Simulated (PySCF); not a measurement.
Geometries of 4 isomers of C4H9ClSi, from PySCF, PBE0-D3(BJ)/def2-SVP geometry optimisation, gas phase. One conformer each, no zero-point energy, no frequencies.

Question: Which isomer lies lowest at this level?
A.
```xyz
15
angstrom
Cl    -0.032   -2.963    3.240
C     -0.016   -2.782    1.436
C      1.430   -2.826    0.947
C      2.167   -1.558    1.406
Si     0.816   -0.218    1.403
C     -0.620   -1.427    1.074
H     -0.604   -3.631    1.060
H      1.392   -2.864   -0.156
H      1.925   -3.751    1.282
H      3.027   -1.325    0.762
H      2.548   -1.687    2.430
H      0.706    0.532    2.689
H      0.962    0.777    0.294
H     -1.551   -1.231    1.624
H     -0.860   -1.420   -0.003
```
B.
```xyz
15
angstrom
C      1.634   -0.353   -1.083
C      1.589    0.278    0.097
C      0.729   -0.170    1.241
Si    -0.926    0.749    1.333
C      2.383    1.532    0.305
Cl     3.562    1.367    1.655
H      1.040   -1.251   -1.273
H      2.265    0.011   -1.899
H      0.502   -1.244    1.162
H      1.263   -0.018    2.194
H     -0.708    2.228    1.404
H     -1.683    0.323    2.550
H     -1.742    0.450    0.118
H      2.956    1.795   -0.593
H      1.736    2.379    0.576
```
C.
```xyz
15
angstrom
Cl     2.054    5.056    1.327
Si     1.725    3.297    0.262
C      2.528    1.824    1.131
C      1.359    0.839    1.313
C      0.067    1.631    1.543
C     -0.052    2.699    0.445
H      2.171    3.562   -1.135
H      3.380    1.390    0.587
H      2.908    2.168    2.107
H      1.245    0.230    0.398
H      1.547    0.130    2.136
H      0.118    2.126    2.529
H     -0.812    0.966    1.571
H     -0.777    3.492    0.679
H     -0.365    2.240   -0.509
```
D.
```xyz
15
angstrom
Si    -1.051   -0.061    0.170
C      0.590    0.848   -0.031
C      1.673    0.495    1.024
C      2.285   -0.457   -0.006
Cl     4.061   -0.538   -0.114
C      1.533    0.271   -1.122
H     -0.810   -1.532    0.311
H     -1.919    0.164   -1.027
H     -1.767    0.421    1.392
H      0.374    1.924   -0.129
H      2.343    1.346    1.213
H      1.368    0.063    1.990
H      1.934   -1.490    0.124
H      1.112   -0.345   -1.932
H      2.163    1.057   -1.566
```

Answer: C. That is `Cl[SiH]1CCCC1`, 35.1 kcal/mol below the next.

| SMILES | atoms numbered as above | E (Eh) | relative (kcal/mol) | relative (kJ/mol) | dipole (D) |
| --- | --- | --- | --- | --- | --- |
| Cl[SiH]1CCCC1 | [Cl:1][SiH:2]1[CH2:3][CH2:4][CH2:5][CH2:6]1 | -906.80441 | 0.0 | 0.0 | 2.06 |
| Cl[C@@H]1CC[SiH2]C1 | [Cl:1][C@@H:2]1[CH2:3][CH2:4][SiH2:5][CH2:6]1 | -906.74844 | 35.1 | 146.9 | 1.88 |
| C=C(C[SiH3])CCl | [CH2:1]=[C:2]([CH2:3][SiH3:4])[CH2:5][Cl:6] | -906.70427 | 62.8 | 262.9 | 1.38 |
| [SiH3][C@H]1C[C@H](Cl)C1 | [SiH3:1][C@H:2]1[CH2:3][C@H:4]([Cl:5])[CH2:6]1 | -906.70409 | 63.0 | 263.4 | 1.43 |

As drawn, the highest has a four-membered ring, which the lowest lacks.

Time and hardware: 4 timed runs behind this (PBE0-D3(BJ)/def2-SVP geometry optimisation; inputs of 15 atoms) needed 47 s to 4.4 min of wall time each, on one thread (processor not recorded).
